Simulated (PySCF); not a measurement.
Work out the structure from these simulated measurements.

Formula: C8H7N.

| Quantity | Value |
| --- | --- |
| Rotational structure | rotational constants A, B, C: 3.912, 1.067, 0.986 GHz [GFN2-xTB] |
| NMR, other nuclei | isotropic shieldings of nuclei other than C and H, by class: -89 (1 N) ppm [GIAO PBE0/pcSseg-1] |
| 1H NMR | chemical shifts (computed TMS as zero) by class: 8.97 (2 H), 7.32 (2 H), 3.51 (2 H), 1.67 (1 H) ppm [GIAO PBE0/pcSseg-1] |
| 13C NMR | chemical shifts (computed TMS as zero) by class: 156.5 (2 C), 152.5 (1 C), 128.7 (2 C), 86.8 (1 C), 79.9 (1 C), 28.6 (1 C) ppm [GIAO PBE0/pcSseg-1] |
| Dipole | 2.20 D [PBE0/pcSseg-1] |

Gas-phase values; electronic properties from PySCF, density fitting. Levels stand in brackets. Isolated species at its GFN2-xTB geometry (one conformer only). Each NMR value is the plain mean over a class of atoms that symmetry, rotation or inversion makes alike.

Question: Propose a structure and show how it fits.

Answer: Numbering: `[CH:1]#[C:2][CH2:3][c:4]1[cH:5][cH:6][n:7][cH:8][cH:9]1`. Its formula, C8H7N, gives 6 degrees of unsaturation: 1 ring and 5 π bonds in the structure found (Kekulé form). 8 carbons fall into 6 classes; from least to most shielded: aromatic CH next to a ring nitrogen [C6/C8] (156.5 ppm, 2 C), substituted aromatic carbon [C4] (152.5 ppm), aromatic CH carbon [C5/C9] (128.7 ppm, 2 C), alkyne carbon [C2] (86.8 ppm), terminal alkyne carbon [C1] (79.9 ppm), benzylic-type carbon [C3] (28.6 ppm). Hydrogen classes from least to most shielded: 2 H on 2 like atoms (aromatic CH next to a ring nitrogen), C6/C8 (8.97 ppm), 2 H on 2 aromatic CH carbons, C5/C9 (7.32 ppm), 2 H on a benzylic-type carbon, C3 (3.51 ppm), 1 H on a terminal alkyne carbon, C1 (1.67 ppm). The other shieldings belong to: -89 ppm, pyridine-type nitrogen [N7]. By its constants the optimised geometry is an asymmetric top. Structure: `C#CCc1ccncc1`. Computed isomers that give other values at the same levels: `Cc1ccccc1C#N` (rotational constant A: 2.927 GHz; this holds for the one conformer computed); `Cc1cccc(C#N)c1` (rotational constant A: 3.347 GHz; this holds for the one conformer computed); `C#C/C=C/n1cccc1` (rotational constant A: 7.862 GHz; this holds for the one conformer computed). The assignments are read from this structure; whether some other isomer fits the data as well wasn't checked.

Shape of the structure used: `[CH:1]#[C:2][CH2:3][c:4]1[cH:5][cH:6][n:7][cH:8][cH:9]1`: C2–C3–C4–C5 91°.

Timing: 4 timed runs behind this (inputs of 16 atoms) took 34 to 49 s of wall time each, on one thread (processor not recorded). For example: PBE0/pcSseg-1 NMR shielding, 49 s.
